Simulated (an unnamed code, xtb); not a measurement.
PBE against B3LYP (VWN5) for CH6Cl2Si2 (SMILES C[Si]([SiH3])(Cl)Cl), multiplicity 1. Each level is taken at its own relaxed geometries (xtb for GFN2-xTB; the unnamed code for the rest; where no basis is named, def2-TZVP; DFT functionals carry a dispersion term only where D3 is named).

The structure compared is the lowest at B3LYP (VWN5) among those that both levels reach and that pass the checks made (modes over 15 cm⁻¹, clear bonding, no singlet with degenerate open orbitals and, where defined, T1 under 0.022 for singlets or 0.03 for open shells and <S²> within 0.1 of the pure value). Its geometry at B3LYP (VWN5):

```xyz
11

C     -1.6484    -0.6373    -0.1860
Si    -0.3001     0.6503    -0.1915
Si     1.8478    -0.1148     0.3801
Cl    -0.8261     2.1546     1.1429
Cl    -0.2001     1.4852    -2.0925
H     -2.6032    -0.1879    -0.4653
H     -1.4174    -1.4323    -0.8985
H     -1.7495    -1.0771     0.8086
H      2.8042     1.0145     0.3330
H      2.2702    -1.1656    -0.5781
H      1.8224    -0.6897     1.7475
```
Charge 0, spin multiplicity 1.

```
quantity                               GFN2-xTB    PBE  B3LYP (VWN5)  PBE − B3LYP (VWN5)
-------------------------------------  --------  -----  ------------  ------------------
mean Cl–Si bond (Å)                       2.045  2.080         2.079              +0.001
mean C–H bond (Å)                         1.087  1.099         1.092              +0.007
mean C–Si bond (Å)                        1.908  1.868         1.864              +0.004
mean Si–H bond (Å)                        1.465  1.496         1.483              +0.013
mean Si–Si bond (Å)                       2.325  2.350         2.351              -0.001
highest mode (cm⁻¹)                        3043   3066          3111                 -46
harmonic zero-point energy (kcal/mol)     39.97  39.95         41.14               -1.19
```

The ab initio and DFT runs are restricted. Only some starts were tried; other isomers or loose complexes may lie lower. Modes are matched by rank, not by symmetry. 

B3LYP (VWN5) is itself an approximate functional, so these are differences between two approximations. Differences are taken before rounding.
Bonds are judged by distance (1.2 times the sum of covalent radii, 1.32 for bridging hydrogen, 1.5 where pieces are held stiffly; atoms across a flat four-ring of two O, N, S or halogen bridges, and doubly bridged s-block atoms, are not joined).
